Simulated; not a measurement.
Fr LXXXII, 6 electrons, occupied as [He] 2s1.5 2p2 3p0.5 (fractional occupations, a model configuration).

All-electron calculation, Dirac Kohn-Sham, PBE, spin-unpolarised, spherical densities, point nucleus; open shells fill j = l - 1/2 first. Program: a radial shooting solver on a logarithmic mesh with Libxc functionals.

Energy parts (hartree):
part                       energy
total                 -12297.6215
kinetic                16120.1087
electron-nucleus      -28740.9968
Hartree                  435.5323
exchange-correlation    -112.2658

Orbitals (lengths in bohr, moments of r in powers of bohr; r(max) is where P^2 peaks; r(90%) holds 90 % of the orbital's charge):
orbital  occ.  eigenvalue (hartree)  r(90%)    r(max)      <r>
1s1/2       2             -4092.081  0.0272  0.008929  0.01475
2s1/2     1.5             -1007.766  0.0935   0.05174  0.05957
2p1/2       2             -993.4534  0.0809   0.03720  0.04829
2p3/2       0             -877.5212  0.0923   0.04512  0.05719
3s1/2       0             -425.4445   0.208    0.1367   0.1420
3p1/2     0.5             -420.8141   0.197    0.1251   0.1313
3p3/2       0             -387.2233   0.214    0.1385   0.1443
3d3/2       0             -383.2284   0.184    0.1031   0.1211
3d5/2       0             -374.9380   0.189    0.1069   0.1252

The highest occupied level is 3p1/2 at -11450.9 eV. The configuration is held as typed, so some empty levels lie below it. Summed over all electrons, <r^2> = 0.02293 bohr^2, which gives a Langevin (diamagnetic) susceptibility term of -0.0182 x 10^-6 cm^3/mol. The density falls to 0.001 e/bohr^3 at r = 0.38 bohr.

Cost: the calculation behind this took 0.07 s of wall time on one thread (processor not recorded).
